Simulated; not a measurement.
All-electron atom: the platinum ion Pt3+ in [Kr] 4d10 4f14 5s2 5p5.75 5d7.25 (fractional occupations, a model configuration). Method: scalar-relativistic Kohn-Sham, BLYP, spin-polarised, spherical densities, point nucleus; open shells are filled with parallel spins first (spin-orbit coupling, left out, can overturn this in heavy ions); computed with a radial shooting solver on a logarithmic mesh with Libxc functionals.

Radial electron density D(r) = 4 pi r^2 rho(r):

```
   r/bohr * D(r) (the largest magnitude, 146, reaches the edge; | marks zero)
 0.001736 |       *
 0.002005 |         *
 0.002315 |           *
 0.002674 |             *
 0.003088 |                *
 0.003538 |                   *
 0.004086 |                      *
 0.004719 |                         *
  0.00545 |                             *
 0.006244 |                                *
 0.007211 |                                   *
 0.008328 |                                     *
 0.009618 |                                       *
  0.01111 |                                        *
  0.01273 |                                       *
   0.0147 |                                      *
  0.01697 |                                     *
   0.0196 |                                    *
  0.02246 |                                   *
  0.02594 |                                    *
  0.02995 |                                       *
  0.03459 |                                           *
  0.03995 |                                                *
  0.04577 |                                                    *
  0.05286 |                                                      *
  0.06104 |                                                    *
   0.0705 |                                                *
  0.08077 |                                            *
  0.09328 |                                          *
   0.1077 |                                           *
   0.1244 |                                               *
   0.1437 |                                                  *
   0.1646 |                                                *
   0.1901 |                                         *
   0.2196 |                                 *
   0.2536 |                           *
   0.2905 |                           *
   0.3355 |                              *
   0.3875 |                                *
   0.4475 |                             *
   0.5168 |                       *
   0.5921 |                *
   0.6838 |           *
   0.7897 |        *
    0.912 |       *
    1.045 |      *
    1.207 |    *
    1.394 |   *
    1.609 |  *
    1.859 | *
    2.129 |*
    2.459 *
     2.84 *
     3.28 *
    3.758 *
     4.34 *
    5.012 *
```

D(r) has 4 maxima, at r = 0.0115, 0.0529, 0.147, 0.384 bohr, and minima at 0.0221, 0.0948, 0.272 bohr, inside which lie 1.88, 11.03, 30.06 electrons.

Time and hardware: the calculation behind this took 0.29 s of wall time on one thread (processor not recorded).
